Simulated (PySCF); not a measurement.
**Structure from NMR data**

An unknown has the formula C6H12OSi2. Its calculated NMR data are:

1H NMR (500 MHz, computed): δ 4.83 (s, 3H), 4.32 (m, 1H), 2.09 (s, 1H), 1.95 (m, 2H), 1.92 (m, 2H), 0.42 (s, 3H).

13C{1H} NMR (computed): δ 104.1, 91.3, 68.6, 31.0, -0.2.

- structure optimised with GFN2-xTB
- shieldings: GIAO PBE0/pcSseg-1
- code: PySCF 2.14
- rapidly exchanging positions averaged, no relativistic terms, gas phase, one conformer

δ = σ(ref) − σ, references computed at the same level: TMS for 1H, 13C.

Choose the structure that fits.
A. CC1=CC[C@@H]2[SiH2]O[SiH2][C@H]12
B. C[SiH2]c1ccc(C[SiH3])o1
C. C#C[Si@@H](OC1CC1)[SiH2]C
D. CC1=C2[SiH2]O[SiH2][C@H]2CC1
E. C=C[SiH](C=C)C(=C)O[SiH3]
F. C#C[Si@]1(C)C[C@H](O[SiH3])C1

## Answers

F. 

Rings plus π bonds: 3 (1 ring in the answer). 5 carbon signals for 6 carbons: some carbons are equivalent by symmetry or fast rotation. Carbon types of the structure: 1 × C, 2 × CH, 2 × CH2, 1 × CH3, leaving 3 H on heteroatoms. δC 104.1: terminal alkyne carbon; the triple bond shields along its axis, which puts it between sp3 and sp2 carbons. δC 91.3: alkyne carbon; the triple bond shields along its axis, which puts it between sp3 and sp2 carbons. δC 68.6: sp3 CH bonded to O; deshielded by the electronegative neighbour. δC -0.2: methyl carbon bonded to Si; an electropositive neighbour leaves it electron-rich and shielded. δH 2.09: hydrogen on a terminal alkyne carbon; it lies on the axis of the triple bond, in its shielding cone.

The others: C[SiH2]c1ccc(C[SiH3])o1 would give 6 carbon signals, not 5; CC1=CC[C@@H]2[SiH2]O[SiH2][C@H]12 would give 6 carbon signals, not 5; CC1=C2[SiH2]O[SiH2][C@H]2CC1 would give 6 carbon signals, not 5; C#C[Si@@H](OC1CC1)[SiH2]C would give 6 carbon signals, not 5; C=C[SiH](C=C)C(=C)O[SiH3] would give 4 carbon signals, not 5.

Shifts are as computed. Against solution values, carbons near 30 ppm lie about +3 ppm off and those near 130 ppm about +5 ppm. Of 1211 compounds with measured shifts, 218 miss one by over three times the rms of a fit or turn the order of signals round; such compounds aren't used in these exercises. Multiplicities follow the n + 1 count of equivalent neighbours, as no J values were calculated; m marks all less simple cases, F and P coupling included.

Timing: 6 timed runs behind this (PBE0/pcSseg-1 NMR shielding; inputs of 21 atoms) needed 78 s to 3.1 min of wall time each (median 97 s), on one thread of various Arm Neoverse and Intel Xeon processors. The hosts were shared with other jobs, which can slow a run.
